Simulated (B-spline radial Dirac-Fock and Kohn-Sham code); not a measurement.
# How the binding energies of Cm⁺ add up

System: the Cm⁺ ion in the configuration [Rn] 5f7 7s2; nuclear rms radius 5.8153 fm (A = 247).

Method: Dirac-Fock ΔSCF + Breit + QED. Computed with a radial B-spline solver. Correlation and solid-state effects are left out. Energies are counted from the vacuum level.

All terms are in eV, carry their sign (relaxation lowers the binding energy) and add up to the binding energy; ⟨r⟩ is the mean radius of the orbital in the initial state.

```
subshell  −ε (Koopmans)  relaxation    Breit      QED  binding energy  ⟨r⟩ (bohr)
      1s       129213.1     -110.19  -557.44  -298.45        128247.0       0.013
      2s        24737.5      -66.61   -70.72   -50.78         24549.4       0.053
   2p1/2        23864.5      -72.76  -117.14    -5.04         23669.6       0.043
   2p3/2        19120.2      -65.80   -60.34    -6.86         18987.2       0.053
      3s         6427.8      -38.71   -14.23   -11.92          6362.9       0.138
   3p1/2         6030.2      -40.44   -23.96    -1.54          5964.3       0.129
   3p3/2         4914.2      -36.58   -11.50    -1.87          4864.3       0.148
   3d3/2         4294.5      -40.47   -10.38     0.81          4244.5       0.128
   3d5/2         4075.3      -39.24    -6.85     0.28          4029.5       0.134
      4s         1734.7      -19.15    -3.33    -3.20          1709.1       0.298
   4p1/2         1551.8      -19.38    -5.74    -0.33          1526.4       0.296
   4p3/2         1251.1      -17.35    -2.34    -0.43          1230.9       0.332
   4d3/2          961.0      -17.73    -1.78     0.25           941.8       0.328
   4d5/2          906.2      -17.14    -0.92     0.12           888.3       0.338
   4f5/2          523.8      -18.17    -0.07     0.24           505.8       0.324
   4f7/2          509.2      -17.85     0.31     0.19           491.8       0.330
      5s          417.1       -8.58    -0.75    -0.80           407.0       0.618
   5p1/2          341.4       -8.27    -1.27    -0.05           331.8       0.640
   5p3/2          267.1       -7.14    -0.42    -0.07           259.5       0.716
   5d3/2          153.2       -6.28    -0.21     0.08           146.8       0.793
   5d5/2          141.8       -5.94    -0.04     0.05           135.9       0.820
      5f          21.63       -3.41     0.12     0.05           18.39       1.210
      6s          75.10       -2.21    -0.13    -0.15           72.60       1.363
   6p1/2          50.12       -1.98    -0.20     0.00           47.94       1.505
   6p3/2          36.91       -1.43    -0.05     0.00           35.44       1.746
      7s          12.09       -0.16    -0.01    -0.02           11.91       3.648
```

For the deepest level, K (1s), the Breit terms make up -0.435 % of the binding energy, QED -0.233 % and orbital relaxation -0.086 %.

Spin-orbit splittings: 2p 4682.4 eV, 3p 1100.0 eV, 3d 215.0 eV, 4p 295.5 eV, 4d 53.53 eV, 4f 13.97 eV, 5p 72.36 eV, 5d 10.93 eV.
